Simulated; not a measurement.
Pm, 61 electrons, occupied as [Xe] 4f5 6s1 6p1 (not the ground configuration). All-electron calculation, scalar-relativistic Kohn-Sham, XLYP, spin-polarised, spherical densities, finite nucleus; open shells are filled with parallel spins first (spin-orbit coupling, left out, can overturn this in heavy ions); Fermi nuclear charge, rms radius 4.962 fm. Program: a radial shooting solver on a logarithmic mesh with Libxc functionals.

Radial electron density D(r) = 4 pi r^2 rho(r):

r (bohr),D(r) (e/bohr),spin D(r)
0.004037,28.45,0.00114
0.00556,41.88,0.00162
0.007656,57.55,0.00211
0.01054,72.11,0.00239
0.01452,80.33,0.00220
0.01984,78.84,0.00160
0.02732,72.19,0.00140
0.03762,74.52,0.00304
0.05181,93.08,0.00553
0.07135,106.9,0.00269
0.09825,92.58,-0.000947
0.1342,79.16,0.0516
0.1848,91.83,0.311
0.2546,78.09,1.04
0.3506,40.43,2.53
0.4828,40.61,4.31
0.6648,37.92,4.89
0.9156,18.59,3.99
1.251,10.66,2.49
1.723,6.506,0.990
2.372,2.314,0.398
3.267,0.7687,0.478
4.499,0.4994,0.483
6.195,0.2531,0.253
8.464,0.07103,0.0710
11.66,0.009969,0.00997
16.05,0.0005215,0.000521

D(r) has 4 maxima, at r = 0.0161, 0.0713, 0.200, 0.553 bohr, and minima at 0.0308, 0.132, 0.402 bohr, inside which lie 1.94, 11.17, 29.20 electrons.

The run behind this needed 0.38 s (wall time) on one thread of Arm Neoverse N1. The host was shared with other jobs.
